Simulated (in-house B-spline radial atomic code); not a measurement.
What moves the levels of Lr+ ([Rn] 5f14 7s2)? Method: Dirac-Hartree-Fock, average of configuration, Fermi nucleus of rms radius 5.94651 fm. Calculated with a B-spline radial code for spherical atoms.

Baseline run (computed): total energy -37706.7727 hartree, 1s1/2 at -5666.548 hartree, 7s1/2 at -13.297 eV with <r> = 3.325 bohr.

Scaling the speed of light c (a factor of 100 is close to the non-relativistic limit):

```csv
c/c0,ΔE (hartree),7s1/2 level (eV),7s1/2 <r> (bohr)
0.9,-1586.4,-14.4227,3.098
0.98,-251.43,-13.4631,3.288
1.02,227.79,-13.1503,3.358
1.2,1597.5,-12.3389,3.561
100,4150.9,-11.0903,3.945
```

Changing the nucleus:

| nucleus | ΔE (eV) |
| --- | --- |
| Gaussian nucleus of rms radius 5.94651 fm | -17.1 |
| uniform spherical nucleus of rms radius 5.94651 fm | 3.27 |
| Gaussian nucleus of rms radius 0.01 fm | -1600 |
| Fermi nucleus of rms radius 5.8276 fm | -41.1 |
| Fermi nucleus of rms radius 6.0654 fm | 41.3 |

A larger nucleus binds the electrons less, roughly as the density at the nucleus times the change of the nuclear <r²>. At equal rms radius the shape enters only through higher moments. A radius of 0.01 fm is nearly a point.

(1) The nuclear charge is raised by 0.1. What does the Hellmann-Feynman theorem predict for the energy, and what is found?

Results:

(1) dE/dZ ≈ -Σ<1/r>, which is -976.277 at the start and -978.166 at the end; their mean times 0.1 is -97.722 hartree, and the two runs differ by -97.683 hartree. The gap comes from the finite nucleus, inside which the potential is weaker than 1/r.

Cost: 12 timed runs behind this took 0.94 to 4.3 s of wall time each (median 1.9 s), on one thread (processor not recorded).
